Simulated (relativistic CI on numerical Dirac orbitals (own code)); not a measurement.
Level scheme of Fm⁸⁶⁺

Method of calculation: Dirac-Coulomb-Breit CI, KLI orbitals optimised for each configuration, a model potential for QED, unscaled Slater integrals (own radial code, finite nucleus).

Configurations in the expansion (outside the closed core [Ne]): 3s²3p², 3s²3p3d, 3s3p³, 3s²3d², 3p⁴, 3s3p²3d, 3p²3d², 3s3p3d², 3p³3d, 3s²3d4s, 3s²3d4p, 3s²3p4s, 3s3p3d4s, 3s²3p4p, 3p³4s, 3s3p3d4p. Levels of other configurations are missing.

The lowest level is 3s²3p² ³P0, with 67 % of that term; Hund's rules for 3s²3p² give ³P with J = 0, in agreement.

```tsv
No.	Configuration	Term	J	E (Ry)	%	Next component (%)	Landé g
1	3s²3p²	³P	0	0.000	67	33 ¹S	
2	3s²3p²	³P	1	117.085	100		1.476
3	3s²3p²	¹D	2	117.992	66	34 ³P	1.139
4	3s3p³	³P°	2	137.938	48	23 ⁵S°	1.466
5	3s3p³	¹P°	1	140.269	22	21 ³D°	1.022
6	3s²3p3d	³F°	2	140.716	73	19 ¹D°	0.753
7	3s²3p3d	³D°	1	146.585	35	22 ¹P°	0.912
8	3s3p²3d	³D	1	162.124	48	34 ⁵F	0.460
9	3s3p²3d	³D	2	162.992	30	17 ³F	1.086
10	3s²3p3d	³P°	2	166.812	47	35 ³D°	1.267
11	3s²3p3d	³F°	3	167.097	47	31 ¹F°	1.086
12	3s3p²3d	³D	3	187.760	39	16 ⁵D	1.315
13	3s3p²3d	³D	2	189.380	26	25 ³F	1.032
14	3s²3p²	³P	2	236.030	65	34 ¹D	1.304
15	3s²3p²	¹S	0	238.232	67	32 ³P	
16	3s3p³	³D°	2	253.649	49	44 ⁵S°	1.498
17	3s3p³	³D°	3	255.837	94	3 3s²3p3d ³F°	1.293
18	3s3p³	³P°	0	256.613	76	23 3s²3p3d ³P°	
19	3s3p³	¹D°	2	257.933	44	21 3s²3p3d ³D°	1.102
20	3s3p³	³P°	1	258.304	23	20 3s²3p3d ³P°	1.222
21	3s3p³	³P°	1	260.072	35	26 ³S°	1.308
22	3s²3p3d	³F°	3	262.043	48	38 ¹F°	1.057
23	3s²3p3d	³P°	0	263.369	76	24 3s3p³ ³P°	
24	3s²3p3d	³P°	1	263.405	35	26 ³D°	1.131
25	3s3p³	¹D°	2	263.650	33	29 3s²3p3d ³D°	1.042
26	3s3p²3d	⁵F	2	276.097	36	22 ³F	1.075
27	3s3p²3d	⁵D	0	276.584	77	17 ³P	
28	3s3p²3d	⁵D	1	276.815	48	24 ⁵F	1.083
29	3s3p²3d	⁵F	3	277.476	39	36 ³F	1.098
30	3s3p²3d	³G	4	279.410	33	27 ³F	1.117
31	3p⁴	³P	2	279.512	32	16 ¹D	1.249
32	3s3p²3d	³F	2	280.699	49	12 3s²3d² ³F	0.900
33	3p⁴	¹S	0	281.262	36	23 3s3p²3d ³P	
34	3s3p²3d	³D	3	281.865	28	23 ¹F	1.131
35	3s3p²3d	³P	1	282.441	24	18 ⁵P	1.383
36	3s3p²3d	³G	3	282.700	32	25 ³F	1.020
37	3s3p²3d	³D	1	282.828	44	15 ⁵P	1.000
38	3s²3p3d	³F°	4	283.263	99		1.224
39	3s3p²3d	³D	2	283.309	25	13 3p⁴ ³P	1.242
40	3s²3p3d	¹D°	2	284.456	44	43 ³P°	1.197
41	3s3p²3d	³F	2	285.580	22	22 3s²3d² ³F	0.973
42	3s3p²3d	³D	1	286.117	36	27 ¹P	0.990
43	3s²3d²	³P	0	286.445	25	24 3s3p²3d ³P	
44	3s²3p3d	³D°	3	286.520	67	30 ¹F°	1.204
45	3s²3p3d	¹P°	1	287.780	61	27 ³P°	1.066
46	3s²3d²	³F	2	289.897	33	16 3s3p²3d ³F	0.887
47	3s²3d²	³P	0	292.672	35	32 3s3p²3d ³P	
48	3s3p²3d	⁵D	4	300.412	46	35 ⁵F	1.363
49	3s3p3d²	⁵G°	2	300.496	32	25 ³F°	0.714
50	3s3p²3d	³P	2	302.718	33	17 ⁵P	1.340
51	3p³3d	³P°	0	302.762	43	20 3s3p3d² ³P°	
52	3s3p²3d	³G	5	302.918	64	36 ⁵F	1.243
53	3s3p3d²	³G°	3	303.037	20	16 ³F°	0.978
54	3s3p3d²	⁵G°	2	303.232	21	17 3p³3d ³D°	0.831
55	3s3p²3d	³F	3	303.731	37	34 ⁵P	1.305
56	3p³3d	³D°	1	303.759	30	22 ³P°	1.009
57	3s3p²3d	³D	3	304.872	61	11 ¹F	1.256
58	3p³3d	³F°	3	305.052	19	15 ¹F°	1.026
59	3s3p²3d	³P	1	305.176	32	30 ³D	1.157
60	3s3p²3d	³F	4	305.353	42	32 ¹G	1.155
61	3s3p²3d	¹D	2	305.768	34	23 ³P	1.096
62	3s3p²3d	³D	3	306.328	35	18 ³F	1.157
63	3s3p²3d	³F	4	306.600	52	21 ³G	1.145
64	3s3p²3d	³D	1	306.865	28	25 ³P	1.080
65	3s3p3d²	³D°	1	307.864	34	22 ⁵F°	0.766
66	3s3p3d²	³P°	0	308.039	34	30 ⁵D°	
67	3s3p²3d	³P	2	308.168	20	17 ³D	1.164
68	3s3p²3d	¹F	3	308.343	30	28 ³F	1.119
69	3s3p²3d	³D	1	308.344	28	25 ¹P	1.165
70	3s3p²3d	³P	0	308.627	53	41 ¹S
```

Energies count from the lowest computed level; ° marks odd parity.

The mean weight of the leading LS term, summed over parents, in these 70 levels is 44 %, and that of the leading jj configuration (from the same eigenvectors) 85 %, so jj coupling describes them better and the LS labels are nominal.

At this charge energies of transitions that change n are usually good to better than 1 %, and those within a shell (Δn = 0) to a few per cent.

LS names give the leading component of a level, which can be under half, so a name can repeat, a term be missing and a line seem to break the LS rules.

Timing: the calculation behind this took 1.2 s of wall time on one thread (processor not recorded).
